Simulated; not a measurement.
Neutral hydrogen, 1 electrons, occupied as 1s1.

All-electron calculation, Dirac Kohn-Sham, PBE, spin-unpolarised, spherical densities, finite nucleus; Gaussian nuclear charge, rms radius 0.8783 fm. Program: a radial shooting solver on a logarithmic mesh with Libxc functionals.

Energy parts (eV):
part                   energy
total                 -12.488
kinetic                12.171
electron-nucleus      -25.705
Hartree                 7.886
exchange-correlation   -6.840

Orbitals (lengths in bohr, moments of r in powers of bohr; <r^-3> diverges for s and p1/2; r(max) is where P^2 peaks):
orbital,occ.,eigenvalue (eV),r(max),<1/r>,<r^-3>,small-component weight
1s1/2,1,-6.4927,1.027,0.9447,-,1.19e-05

The highest occupied level is 1s1/2 at -6.493 eV. Summed over all electrons, <r^2> = 3.663 bohr^2, which gives a Langevin (diamagnetic) susceptibility term of -2.9 x 10^-6 cm^3/mol. For comparison, the ionisation energy in NIST's Atomic Spectra Database is 13.598 eV (theoretical). In exact Kohn-Sham theory the highest level is minus the ionisation energy, but local and semilocal functionals leave it too shallow, through self-interaction and a potential that decays too fast; potentials with the right tail come closer.

Run on one thread of a shared host, so times are rough (Arm Neoverse V1): 0.02 s of CPU time, 0.02 s wall, 13 iterations on 2189 mesh points.

Beside tabulated values, note that spin-unpolarised runs miss the spin-polarisation part of the exchange energy of open shells.
